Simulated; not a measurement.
Relaxation of H8O3Si3 (intended: SMILES O[SiH2]O[SiH2]O[SiH3]; flat 2D drawing with 0.05 A of noise). Method: PBE0/def2-TZVP, restricted.

Input:
```yaml
crystal:
  periodic: [false, false, false]
  atoms:
    - { symbol: O, position_ang: [-3.5188, -1.2197, -0.0025] }
    - { symbol: Si, position_ang: [-2.3636, 0.2012, -0.0377] }
    - { symbol: O, position_ang: [-1.294, 1.512, -0.0971] }
    - { symbol: Si, position_ang: [0.3952, 1.306, 0.0008] }
    - { symbol: O, position_ang: [2.1199, 0.9755, 0.0259] }
    - { symbol: Si, position_ang: [2.7737, -0.6266, 0.1107] }
    - { symbol: H, position_ang: [-3.144, -2.0611, 0.042] }
    - { symbol: H, position_ang: [-1.2829, -0.5982, 0.0074] }
    - { symbol: H, position_ang: [-3.4659, 1.1168, 0.0149] }
    - { symbol: H, position_ang: [0.7137, 2.7211, -0.0333] }
    - { symbol: H, position_ang: [0.3055, -0.2134, -0.0001] }
    - { symbol: H, position_ang: [4.1207, 0.0269, 0.0334] }
    - { symbol: H, position_ang: [1.3703, -1.137, -0.0203] }
    - { symbol: H, position_ang: [3.2703, -2.0035, -0.0441] }
basis:
  gaussian: { orbitals: def2-TZVP }
hamiltonian:
  xc: pbe0
magnetization:
  spin_polarized: false
relax:
  f_tol: 0.004
  max_steps: 150
  escape_saddle: false
```

Output:

```
[...]
relax step 146: F+E_penalty+E_count = -29897.25080056 eV  Δ(F+E_penalty+E_count) = -6.993e-4 eV  max|allowed force component| = 6.988e-2 eV/Å  Δτ_max = 0.0569 Å  (31 SCF iters, accepted)
these checks for a lower state are left out or cut short: starts, cluster_reference, orbital_swaps, neighbouring_geometries, increment
integrals: 0.24 GiB planned
1609 factors; their error is unknown
mean field: 1.88 GiB planned
mean field -29897.25116840 eV, -1098.7037153542 hartree, gradient 9.1e-6 eV, S^2 0.000000; 0 other end points of the search recorded, 0 dependent functions left out
the calculation of the forces begins
reference -29897.25121051 eV, -1098.7037169015 hartree; 37, 37 occupied and 215, 215 virtual orbitals, 1609 factors
relax step 147: F+E_penalty+E_count = -29897.25116840 eV  Δ(F+E_penalty+E_count) = -3.678e-4 eV  max|allowed force component| = 6.816e-2 eV/Å  Δτ_max = 0.0403 Å  (30 SCF iters, accepted)
these checks for a lower state are left out or cut short: starts, cluster_reference, orbital_swaps, neighbouring_geometries, increment
integrals: 0.24 GiB planned
1609 factors; their error is unknown
mean field: 1.87 GiB planned
mean field -29897.25159346 eV, -1098.7037309747 hartree, gradient 9.0e-6 eV, S^2 0.000000; 0 other end points of the search recorded, 0 dependent functions left out
the calculation of the forces begins
reference -29897.25163560 eV, -1098.7037325231 hartree; 37, 37 occupied and 215, 215 virtual orbitals, 1609 factors
relax step 148: F+E_penalty+E_count = -29897.25159346 eV  Δ(F+E_penalty+E_count) = -4.251e-4 eV  max|allowed force component| = 6.629e-2 eV/Å  Δτ_max = 0.0376 Å  (30 SCF iters, accepted)
these checks for a lower state are left out or cut short: starts, cluster_reference, orbital_swaps, neighbouring_geometries, increment
integrals: 0.24 GiB planned
1609 factors; their error is unknown
mean field: 1.87 GiB planned
mean field evaluation 1056: about -29897.2520 eV, gradient 2.6e-3 eV
mean field -29897.25204630 eV, -1098.7037476162 hartree, gradient 9.0e-6 eV, S^2 0.000000; 0 other end points of the search recorded, 0 dependent functions left out
the calculation of the forces begins
reference -29897.25208848 eV, -1098.7037491663 hartree; 37, 37 occupied and 215, 215 virtual orbitals, 1609 factors
relax step 149: F+E_penalty+E_count = -29897.25204630 eV  Δ(F+E_penalty+E_count) = -4.528e-4 eV  max|allowed force component| = 6.412e-2 eV/Å  Δτ_max = 0.0452 Å  (30 SCF iters, accepted)
these checks for a lower state are left out or cut short: starts, cluster_reference, orbital_swaps, neighbouring_geometries, increment
integrals: 0.24 GiB planned
1609 factors; their error is unknown
mean field: 1.87 GiB planned
mean field -29897.25240268 eV, -1098.7037607130 hartree, gradient 8.9e-6 eV, S^2 0.000000; 0 other end points of the search recorded, 0 dependent functions left out
the calculation of the forces begins
reference -29897.25244493 eV, -1098.7037622657 hartree; 37, 37 occupied and 215, 215 virtual orbitals, 1609 factors
relax step 150: F+E_penalty+E_count = -29897.25240268 eV  Δ(F+E_penalty+E_count) = -3.564e-4 eV  max|allowed force component| = 5.813e-2 eV/Å  Δτ_max = 0.0549 Å  (30 SCF iters, accepted)
Unfinished report: …
this run last wrote the structure of step 150 to last_step.txt
Error: geometry relaxation did not converge after 150 steps: max|allowed force component| = 5.81e-2 eV/Å (threshold 4.0e-3). Raise `relax.max_steps` over both its present limit and 150, loosen `relax.f_tol`, or start from a geometry closer to equilibrium. Where this run's directory can be resumed (`checkpoint.write`), a resume goes on for up to `relax.max_steps` more
```

Convergence was not reached. Cause: geometry relaxation did not converge after 150 steps: max|allowed force component| = 5.81e-2 eV/Å (threshold 4.0e-3). Raise `relax.max_steps` over both its present limit and 150, loosen `relax.f_tol`, or start from a geometry closer to equilibrium. Where ….
